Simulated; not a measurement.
B+, configuration [He] 2s2. Calculated with a radial shooting solver on a logarithmic mesh with Libxc functionals: scalar-relativistic Kohn-Sham, LDA (Slater exchange, Perdew-Wang correlation), spin-unpolarised, spherical densities, finite nucleus; Fermi nuclear charge, rms radius 2.406 fm.

Normalised radial functions P(r) = r R(r), r in bohr:

r	2s
0.03287	0.1391
0.04179	0.1689
0.0527	0.2013
0.067	0.2374
0.08517	0.2740
0.1074	0.3063
0.1365	0.3310
0.1722	0.3392
0.2189	0.3218
0.2783	0.2677
0.3509	0.1720
0.4461	0.0245
0.5672	-0.1661
0.7153	-0.3729
0.9093	-0.5764
1.147	-0.7218
1.458	-0.7768
1.853	-0.7142
2.337	-0.5598
2.971	-0.3581
3.747	-0.1856
4.763	-0.0708
6.055	-0.0190
7.636	-0.0035
9.707	-0.0004
12.34	0.0000
15.56	0.0000

2s: eigenvalue -19.411 eV, 1 radial node at r = 0.461 bohr, <r> = 1.79 bohr, 90 % of the charge inside 2.80 bohr.

The run behind this took 0.68 s of wall time on one thread (processor not recorded).
